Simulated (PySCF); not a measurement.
Several orderings of computed values.

Each SMILES stands for a single optimised conformer of the isolated species, non-relativistic unless stated; the electronic structure was computed with PySCF and density fitting.

Dipoles, sizes and rotational constants follow the conformer. The torsions of the flexible species, by atom-mapped SMILES:
- `[CH2:1]=[C:2]([Cl:3])[O:4]/[CH:5]=[CH:6]/[O:7][CH:8]=[O:9]`: C1–C2–O4–C5 -161°, C2–O4–C5–C6 -175°, C5–C6–O7–C8 -179°, C6–O7–C8–O9 0°
- `[CH3:1][CH2:2][C:3]#[C:4][CH2:5][CH2:6][CH3:7]`: C4–C5–C6–C7 65°
- `[CH3:1]/[CH:2]=[C:3](\[CH3:4])[CH:5]1[CH2:6][CH2:7]1`: C2–C3–C5–C6 37°
- `[CH:1]#[C:2][CH2:3][C:4]([CH3:5])([CH3:6])[CH3:7]`: C2–C3–C4–C5 60°
- `[CH:1]#[C:2][C@@H:3]([CH3:4])[CH:5]([CH3:6])[CH3:7]`: C2–C3–C5–C6 65°
- `[CH2-:1][C:2]([F:3])/[CH:4]=[C:5]([CH3:6])\[CH:7]=[CH:8]\[F:9]`: C1–C2–C4–C5 180°, C4–C5–C7–C8 180°
- `[CH2:1][O:2][C:3]([CH3:4])([CH3:5])[CH2:6][CH2:7][F:8]`: C1–O2–C3–C4 180°, O2–C3–C6–C7 -57°, C3–C6–C7–F8 173°

The conformers of `C[C@@H]1[C@H]2CCC[C@@H]12`, `CC1=CCCCC1` and `CC[C@@H]1C=CCC1` aren't listed.

(1) Rank by lowest triplet excitation (Tamm–Dancoff), highest first (TDA PBE0/def2-SVPD at GFN2-xTB geometries).
A. `C[C@@H]1[C@@H]2[C@H]1CCC2`
B. `CCC#CCCC`
C. `C=C(Cl)O/C=C/OC=O`
D. `C/C=C(\C)C1CC1`
E. `CC1=CCCCC1`

(2) Give the two extremes of that set in kJ/mol.

(3) Rank by lowest singlet excitation, highest first (TDDFT PBE0/def2-SVPD at GFN2-xTB geometries).
A. `C(C(C)(C)C)C#C`
B. `CCC#CCCC`
C. `C/C=C(\C)C1CC1`
D. `CC1=CCCCC1`
E. `C=C(Cl)O/C=C/OC=O`
F. `[C@@H]12[C@@H](C)[C@@H]1CCC2`

(4) By how much do the two ends of that ranking differ?

(5) Rank by electronic spatial extent ⟨r²⟩ about the centre of nuclear charge, lowest first (PBE0/def2-SVPD at GFN2-xTB geometries).
A. `C/C=C(\C)C1CC1`
B. `CCC#CCCC`
C. `C#CCC(C)(C)C`
D. `C=C(Cl)O/C=C/OC=O`

(6) Rank by HOMO–LUMO gap, lowest first (PBE0/def2-SVPD at GFN2-xTB geometries).
A. `C[C@@H]1[C@H]2CCC[C@@H]12`
B. `C/C=C(\C)C1CC1`
C. `CC1=CCCCC1`
D. `CCC#CCCC`
E. `C=C(O/C=C/OC=O)Cl`
F. `CC[C@@H]1C=CCC1`
G. `C#CCC(C)(C)C`

(7) By how much do the two ends of that ranking differ?

(8) Rank by smallest rotational constant, lowest first (GFN2-xTB).
A. `C#C[C@@H](C)C(C)C`
B. `C#CCC(C)(C)C`
C. `[CH2-][C](F)/C=C(C)\C=C\F` [radical]
D. `C=C(Cl)O/C=C/OC=O`
E. `C/C=C(\C)C1CC1`
F. `[CH2]OC(C)(C)CCF` [radical]

(9) Give the two extremes of that set in cm⁻¹.

(10) Rank by static isotropic polarisability, lowest first (PBE0/def2-SVPD at GFN2-xTB geometries).
A. `CC[C@@H]1C=CCC1`
B. `C=C(Cl)O/C=C/OC=O`
C. `C/C=C(\C)C1CC1`
D. `CC1=CCCCC1`
E. `C(C#CCC)CC`
F. `C[C@@H]1[C@H]2CCC[C@@H]12`

(11) Give the two extremes of that set as polarisability volumes in Å³.

Results:

(1) A (7.18 eV), B (5.45 eV), E (4.34 eV), D (3.98 eV), C (3.68 eV).

(2) `C=C(Cl)O/C=C/OC=O`: 355 kJ/mol; `C[C@@H]1[C@H]2CCC[C@@H]12`: 692 kJ/mol.

(3) F (7.28 eV), A (6.69 eV), B (6.50 eV), D (6.23 eV), C (6.04 eV), E (5.25 eV).

(4) By 2.03 eV, between `C[C@@H]1[C@H]2CCC[C@@H]12` and `C=C(Cl)O/C=C/OC=O`.

(5) C (863 bohr²), A (934 bohr²), B (1210 bohr²), D (2226 bohr²).

(6) E (5.90 eV), B (6.88 eV), C (7.25 eV), F (7.36 eV), D (7.81 eV), G (8.27 eV), A (8.39 eV).

(7) By 2.49 eV, between `C[C@@H]1[C@H]2CCC[C@@H]12` and `C=C(Cl)O/C=C/OC=O`.

(8) D (0.453 GHz), C (0.647 GHz), F (1.148 GHz), E (1.420 GHz), B (1.710 GHz), A (1.764 GHz).

(9) `C=C(Cl)O/C=C/OC=O`: 0.0151 cm⁻¹; `C#C[C@@H](C)C(C)C`: 0.0588 cm⁻¹.

(10) F (77.3 au), A (79.0 au), D (80.9 au), C (82.7 au), E (85.0 au), B (95.5 au).

(11) `C[C@@H]1[C@H]2CCC[C@@H]12`: 11.46 Å³; `C=C(Cl)O/C=C/OC=O`: 14.16 Å³.

Run times: 10 timed runs behind this (inputs of 14 to 20 atoms) needed 38 s to 2.2 min of wall time each (median 52 s), on one thread of various Arm Neoverse and Intel Xeon processors (where recorded). Some hosts were shared, so the times are rough.
